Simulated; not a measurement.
Reactions of C3H7FOSi (`CC(C)O[Si]F`).

Computed with an electronic-structure code on PBE0-D4/def2-TZVP structures; ΔE is electronic, products minus reactants. CCSD(T)/CBS is the MP2 limit (def2-TZVPP, def2-QZVPP) plus CCSD(T) − MP2 in def2-TZVPP, frozen cores. This one scheme is used for every species, atoms too. Open shells (•) are unrestricted, without spin–orbit coupling. Spin–orbit coupling would lower the free atoms: a little for C, F, O, Si. Each species was taken in one conformer, which may not be the lowest.

(1) Order these by ΔE at CCSD(T)/CBS, lowest first. (Best estimate.)
A. `CC(C)O[Si]F` → `C=C(F)O[SiH2]C`
B. `CC(C)O[Si]F` + `C=C` → `F[SiH]` + `C=COC(C)C`
C. `CC(C)O[Si]F` → 3 C• + F• + 7 H• + O• + Si•
D. `CC(C)O[Si]F` → `C=C[Si](C)(O)F`

Largest T1 diagnostic: 0.015, for `F[SiH]`.

Answers

(1) D (-28.1 kcal/mol), A (+41.2 kcal/mol), B (+55.4 kcal/mol), C (+1259.0 kcal/mol).

Wall times of runs on species here: PBE0-D4/def2-TZVP vibrational analysis (3 runs), 3.7 s to 2.5 min each. They ran on 2 threads of AMD EPYC 7R13 (where recorded), plus one NVIDIA H100 GPU for one of the runs. Some shared hosts and GPUs; development build.
